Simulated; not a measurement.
Final energies of RuH4 in kcal/mol relative to the state "singlet", each level at its own relaxed geometry (unnamed code in def2-TZVP with def2 ECPs; no orbitals frozen; open shells unrestricted; singlets unrestricted at r2SCANh, unrestricted at CAM-B3LYP, restricted at MP2, restricted at CCSD(T)). Multiplicity 3 is not shown (unconverged, doubtful, dissociated or too high). A few starts can't show that the lowest structure is among them.

The multiplicity alone is fixed; the levels may sit in different spatial states of the open shells.

CCSD(T) started from a stationary point reached with r2SCANh/def2-TZVP with def2 ECPs; MP2 started from a stationary point reached with r2SCANh/def2-TZVP with def2 ECPs, and so inherits that basin.

The structure taken as zero, at CCSD(T)/def2-TZVP with def2 ECPs:

```xyz
5

Ru     0.0000     0.0000     0.0000
H     -0.0193     0.0116     1.5571
H      1.4746    -0.0073    -0.5008
H     -0.7246     1.2693    -0.5377
H     -0.7307    -1.2736    -0.5187
```
Charge 0, spin multiplicity 1.

```tsv
state	ends at CCSD(T) as	r2SCANh	CAM-B3LYP	MP2	CCSD(T)
quintet	bonds of the start, four-coordinate with largest angles of 142° and 132° (Cs)	38.4	42.6	44.1	?
singlet	bonds of the start, tetrahedral (Td)	0.0	0.0	0.0	0.0
```

### Question
Estimate the withheld CCSD(T) energies.

### Answer

- quintet, CCSD(T): 39.9

Frozen orbitals beyond the core potentials: 0. Spin–orbit coupling is left out, which matters for heavy atoms.
